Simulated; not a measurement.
Reactions of CH5ClGe, SMILES `[CH3][GeH2][Cl]`.

Isolated molecules relaxed with PBE0-D4/def2-TZVP; ΔE leaves out vibrations. CBS: MP2 limit from def2 TZ/QZ plus the TZ coupled-cluster correction, frozen cores. This one scheme is used for every species, atoms too. Functionals use def2-TZVPP. Open shells (•) are unrestricted, without spin–orbit coupling. Spin–orbit coupling would lower the free atoms: a little for Cl. Bonds to Ge, Se are less sure, by a few kJ/mol each and by 10 to 20 or more in all where they break to atoms, as the def2 sets lack core-valence functions. Scalar relativity is left out up to krypton. Each species was taken in one conformer, which may not be the lowest.

```csv
reaction,PBE0-D4 (kJ/mol),HF/CBS(def2) (kJ/mol),B2PLYP (kJ/mol),PBE-D4 (kJ/mol),CCSD(T)/CBS(def2) (kJ/mol)
`[CH3][GeH2][Cl]` → `[CH2][GeH2][Cl]`• + H•,448,347,454,450,464
`[CH3][GeH2][Cl]` + `N[SiH2][SeH]` → `C[SiH](N)[SeH]` + `[Cl][GeH3]`,-8,-6,-5,-7,-5
`[CH3][GeH2][Cl]` + `[OH]`• → `[CH3][GeH][Cl]`• + H₂O,-151,-75,-149,-169,-150
`[CH3][GeH2][Cl]` + `[SiH3]`• → `[CH3][GeH][Cl]`• + SiH₄,-29,-28,-34,-33,-27
`[CH3][GeH2][Cl]` + `[CH3]`• → `[CH3][GeH][Cl]`• + CH₄,-103,-66,-100,-113,-93
`[CH3][GeH2][Cl]` + Cl• → `[CH2][GeH2][Cl]`• + HCl,9,25,16,5,14
`[CH3][GeH2][Cl]` + H₂S → `[SH][GeH2][Cl]` + CH₄,-62,-59,-60,-64,-56
```

Largest T1 diagnostic: 0.015, for `[SiH3]`•.

Wall times of runs on species here (2 to 11 atoms): PBE0-D4/def2-TZVPP single point (15 runs), 0.2 to 3.6 s each; PBE0-D4/def2-TZVP vibrational analysis (14 runs), 0.8 s to 2 min each. They ran on 2 to 4 threads of various AMD EPYC and Arm Neoverse processors (where recorded). Some hosts were shared, and the program was a development build.
